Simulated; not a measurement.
All-electron atom: Rf II in [Rn] 5f14 6d0.5 7s2 6f0.5 (fractional occupations, a model configuration).

Method: Dirac Kohn-Sham, exchange-only PBE, spin-unpolarised, spherical densities, finite nucleus; open shells fill j = l - 1/2 first; Fermi nuclear charge, rms radius 5.95 fm (estimated from 0.836 A^(1/3) + 0.57 fm); computed with a radial shooting solver on a logarithmic mesh with Libxc functionals.

Energy parts (hartree):
total: -38705.9728
kinetic: 51354.3802
electron-nucleus: -103565.9732
Hartree: 14104.2496
exchange: -598.6295

Orbitals (lengths in bohr, moments of r in powers of bohr; r(max) is where P^2 peaks):
orbital	occ.	eigenvalue (hartree)	r(max)	<1/r>	<r>	<r^2>
1s1/2	2	-5774.530	0.006357	155.8	0.01125	0.0001814
2s1/2	2	-1133.196	0.03978	40.68	0.04625	0.002613
2p1/2	2	-1099.786	0.02712	40.87	0.03662	0.001736
2p3/2	4	-835.4922	0.03777	26.31	0.04863	0.002888
3s1/2	2	-297.0898	0.1133	14.53	0.1214	0.01705
3p1/2	2	-281.2343	0.1039	14.48	0.1130	0.01506
3p3/2	4	-218.4269	0.1247	10.61	0.1344	0.02105
3d3/2	4	-193.5506	0.09487	10.51	0.1151	0.01555
3d5/2	6	-181.8826	0.1002	9.848	0.1211	0.01710
4s1/2	2	-81.19488	0.2510	6.223	0.2613	0.07727
4p1/2	2	-73.67005	0.2457	6.126	0.2575	0.07572
4p3/2	4	-56.32317	0.2845	4.802	0.2977	0.1007
4d3/2	4	-44.50826	0.2708	4.632	0.2904	0.09712
4d5/2	6	-41.50676	0.2813	4.396	0.3016	0.1045
4f5/2	6	-25.94078	0.2329	4.168	0.2826	0.09258
4f7/2	8	-25.08791	0.2374	4.080	0.2879	0.09594
5s1/2	2	-19.49773	0.5065	2.845	0.5260	0.3097
5p1/2	2	-16.29785	0.5145	2.736	0.5390	0.3267
5p3/2	4	-11.64740	0.5905	2.223	0.6223	0.4350
5d3/2	4	-6.97543	0.6197	2.006	0.6732	0.5147
5d5/2	6	-6.29644	0.6428	1.909	0.7008	0.5578
5f5/2	6	-1.06954	0.7354	1.428	0.9278	1.035
5f7/2	8	-0.95980	0.7512	1.384	0.9574	1.106
6s1/2	2	-3.19467	1.049	1.191	1.144	1.462
6p1/2	2	-2.19719	1.126	1.069	1.258	1.781
6p3/2	4	-1.44164	1.342	0.8463	1.528	2.631
6d3/2	0.5	-0.43277	1.800	0.5576	2.295	6.162
6d5/2	0	-0.38962	1.920	0.5186	2.457	7.071
6f5/2	0.5	-0.06682	8.256	0.1211	9.735	108.6
6f7/2	0	-0.06671	8.285	0.1207	9.766	109.3
7s1/2	2	-0.50920	2.617	0.4235	2.983	9.984
7p1/2	0	-0.32928	3.137	0.3423	3.660	15.13
7p3/2	0	-0.25846	3.838	0.2814	4.410	21.87
7d3/2	0	-0.11430	6.429	0.1726	7.349	61.13
7d5/2	0	-0.10976	6.709	0.1670	7.644	66.17

The highest occupied level is 6f5/2 at -1.818 eV. The configuration is held as typed, so some empty levels lie below it. Summed over all electrons, <r^2> = 121.2 bohr^2, which gives a Langevin (diamagnetic) susceptibility term of -96 x 10^-6 cm^3/mol.

Time and hardware: the run behind this needed 0.23 s on one thread (processor not recorded).
